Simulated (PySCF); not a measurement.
How methods differ on the excitation energy of At²⁺

At²⁺ [Xe] 4f14 5d10 6s2 6p3 (4S) → At²⁺ [Xe] 4f14 5d10 6s2 6p2 6d1 (high-spin determinant), as a difference of total energies. All numbers are calculated (PySCF 2.14, a scalar-relativistic core potential, in aug-cc-pwCVTZ-PP with ECP60MDF (8s7p6d4f1g, 96 functions)). Correlated levels: valence: 5s2 5p6 5d10 frozen; valence and next inner shell: nothing frozen outside the core potential. The calculations carry no spin-orbit coupling.

```csv
method,excitation energy (eV)
UHF,14.287
LDA,13.575
PBE,13.422
PBE0,13.747
wB97X-V,13.915
LC-wPBE,14.099
M06,13.225
MP2 (valence),14.109
SCS-MP2 (valence),14.123
MP2 (valence and next inner shell),14.178
SCS-MP2 (valence and next inner shell),14.145
```

Problem. How much does correlation contribute at MP2 (valence and next inner shell)?

Solution. 14.178 − (14.287) = -0.109 eV, measured against UHF.

Spin-orbit coupling is strong in these open shells (close to jj coupling). The scalar numbers leave it out and a first-order estimate fails, so it can dominate the gap to the real levels.

The promoted electron is Rydberg-like, and one or two diffuse shells describe it only roughly, which tends to raise the upper state.

One determinant can mix LS terms or lose the atom's symmetry, so its energy needn't be that of a pure term.
